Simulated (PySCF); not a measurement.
# Electron correlation in Ga⁻ (gallium, charge -1)

[Ar] 3d10 4s2 4p2, high-spin 3P determinant. Computed with PySCF 2.14 in def2-QZVPPD (12s7p5d4f1g, 95 functions), with the non-relativistic Hamiltonian (point nucleus). Frozen: [Ar] 3d10; 4 electrons correlated.

```json
{"level": "CCSD", "correlation energy (mhartree)": "-60.40"}
{"level": "(T)", "correlation energy (mhartree)": "-2.42"}
{"level": "CCSD(T)", "correlation energy (mhartree)": "-62.82"}
```

Diagnostics: T1 = 0.016, D1 = 0.0371, largest double amplitude 0.064.

**Question.** Is a single reference adequate?

**Answer.** Yes, within this model without spin-orbit coupling: T1 lies below 0.03 and no double amplitude reaches 0.07.

Cost: the PySCF run behind this took 22 s of wall time on one thread of Arm Neoverse N1. The host was shared with other jobs. Work shared with other runs, such as the integrals, isn't counted.
